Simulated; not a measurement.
Values are calculated unless marked as measured or tabulated.
Fr+, 86 electrons, occupied as [Rn].

Level of theory: scalar-relativistic Kohn-Sham, B86b exchange with PBE correlation, spin-polarised, spherical densities, point nucleus (a radial shooting solver on a logarithmic mesh with Libxc functionals).

Energy parts (hartree):
total: -24260.0377
kinetic: 27955.9739
electron-nucleus: -60945.3084
Hartree: 9158.6380
exchange-correlation: -429.3413

Orbitals (lengths in bohr, moments of r in powers of bohr; <r^-3> diverges for s and p1/2; r(90%) holds 90 % of the orbital's charge):
| orbital | occ. | eigenvalue (hartree) | <1/r> | r(90%) | <r^-3> |
|---|---|---|---|---|---|
| 1s | 2 | -3727.610 | 111.6 | 0.0272 | - |
| 2s | 2 | -682.0663 | 26.26 | 0.0969 | - |
| 2p | 6 | -576.2864 | 22.50 | 0.0934 | 37620 |
| 3s | 2 | -168.3945 | 9.710 | 0.235 | - |
| 3p | 6 | -138.5967 | 8.639 | 0.245 | 8929 |
| 3d | 10 | -110.5853 | 8.065 | 0.230 | 1039 |
| 4s | 2 | -40.89323 | 4.211 | 0.501 | - |
| 4p | 6 | -31.14515 | 3.747 | 0.542 | 2272 |
| 4d | 10 | -20.60726 | 3.380 | 0.580 | 237.7 |
| 4f | 14 | -9.16945 | 3.019 | 0.622 | 51.09 |
| 5s | 2 | -8.34672 | 1.841 | 1.06 | - |
| 5p | 6 | -5.47125 | 1.588 | 1.21 | 484.9 |
| 5d | 10 | -2.31303 | 1.272 | 1.52 | 38.27 |
| 6s | 2 | -1.24040 | 0.7382 | 2.52 | - |
| 6p | 6 | -0.64050 | 0.5705 | 3.27 | 61.33 |

The highest occupied level is 6p at -17.429 eV. The density falls to 0.001 e/bohr^3 at r = 4.20 bohr.

Time and hardware: the calculation behind this took 0.46 s of wall time on one thread (processor not recorded).
